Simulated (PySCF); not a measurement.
**SMILES C=CCNN(C)CC, C6H14N2**

Cartesian coordinates in Å; atom numbers follow the order of the lines, from 1:
```xyz
22

C     3.402   -1.624    1.142
C     2.282   -1.638    0.445
C     1.467   -0.427    0.121
N     0.072   -0.649    0.460
N    -0.744    0.468    0.158
C    -1.796    0.564    1.150
C    -1.250    0.457   -1.207
C    -1.810    1.812   -1.620
H     3.967   -2.521    1.331
H     3.804   -0.711    1.549
H     1.898   -2.569    0.047
H     1.805    0.435    0.700
H     1.609   -0.190   -0.952
H    -0.275   -1.505    0.017
H    -2.261    1.545    1.084
H    -2.568   -0.210    1.026
H    -1.340    0.452    2.131
H    -0.409    0.216   -1.864
H    -2.023   -0.324   -1.341
H    -2.001    1.819   -2.691
H    -1.093    2.594   -1.384
H    -2.744    2.027   -1.107
```

Theory: GIAO LDA/6-31G* magnetisability, rotational g tensor and spin-rotation constants, non-relativistic, gas phase in PySCF 2.14.0. Geometry: GFN2-xTB.

Task: How diamagnetic is it, and how anisotropic?

Result: Isotropic -1361 × 10⁻³⁰ J/T², or -82.0 × 10⁻⁶ cm³/mol; principal values -1481, -1366, -1235 × 10⁻³⁰ J/T², anisotropy 214 × 10⁻³⁰ J/T² (root of half the summed squared differences of the principal values). The susceptibility is in cgs units.

Task: Split it along the inertial axes a, b, c into diamagnetic and paramagnetic parts about the centre of mass, with the quadrupole moment.

Result: 
| axis | χ (10⁻⁶ cm³/mol) | diamagnetic (10⁻⁶ cm³/mol) | paramagnetic (10⁻⁶ cm³/mol) | summed x² of all electrons (Å²) | quadrupole Θ (D Å) |
| --- | --- | --- | --- | --- | --- |
| a | -82.6 | -392.7 | 310.1 | 338.1 | +2.32 |
| b | -88.0 | -1559.1 | 1471.1 | 63.1 | -3.46 |
| c | -75.2 | -1702.1 | 1626.9 | 29.4 | +1.15 |

Anisotropies 2χaa − χbb − χcc = -2.1 and 2χbb − χaa − χcc = -18.1 × 10⁻⁶ cm³/mol. Θ is traceless in Buckingham's convention.

Task: And the rotational g tensor?

Result: 
| axis | rotational constant (GHz) | g | nuclear part | electronic part |
| --- | --- | --- | --- | --- |
| a | 4.7537 | -0.0173 | 0.6753 | -0.6925 |
| b | 0.8640 | +0.0004 | 0.5975 | -0.5971 |
| c | 0.7865 | -0.0053 | 0.5958 | -0.6011 |

Asymmetric top; isotopes 12C, 1H, 14N; no vibrational averaging.

Cost: the PySCF run behind this (22 atoms in its input) took 28 s of wall time on one thread of Arm Neoverse V1, with a peak memory of 0.52 GiB. The host was shared, so the time is rough.
